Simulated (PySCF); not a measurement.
# Substituent effects on chemical shifts

Parent skeleton `[SiH3:1][NH:2][GeH3:3]`; one hydrogen on atom 3 is replaced by X. Hydrogens on one atom are averaged.

- NMR shieldings at PBE0/pcSseg-1/GIAO
- geometry: PBE0-D3(BJ)/def2-SVP
- code: PySCF 2.14
- non-relativistic Hamiltonian, single conformer, in vacuum, one averaged value for each set of equivalent atoms

Chemical shifts δ = σref − σ; 29Si, 1H vs TMS; NH3 for 15N; 73Ge vs GeMe4, all at this level.

Parent (X = H): Si1 -46.7, N2 -11.4, Ge3 -125.0, H(Si1) 4.75, H(Ge3) 4.78 ppm. Effects are Δδ = δ(X) − δ(H), positive for deshielding.

Order these by the shift of Ge3, most shielded first.
A. X = 4-pyridyl
B. X = CH=NMe
C. X = BH2
D. X = C(S)CH3
E. X = allyl

Results:

B (-11.4 ppm), D (-7.1 ppm), C (+9.5 ppm), E (+47.8 ppm), A (+64.1 ppm).

Experimental scales use liquid or dissolved standards, which lie at an offset from isolated NH3 (liquid NH3: subtract about 20 ppm).

Time and hardware: 6 timed runs behind this (PBE0/pcSseg-1 NMR shielding; inputs of 10 to 19 atoms) took 8.4 s to 2.7 min of wall time each (median 62 s), on one thread of Intel Xeon at 2.5 GHz or Intel Xeon at 2.7 GHz (where recorded). Some hosts were shared with other jobs, which can slow a run.
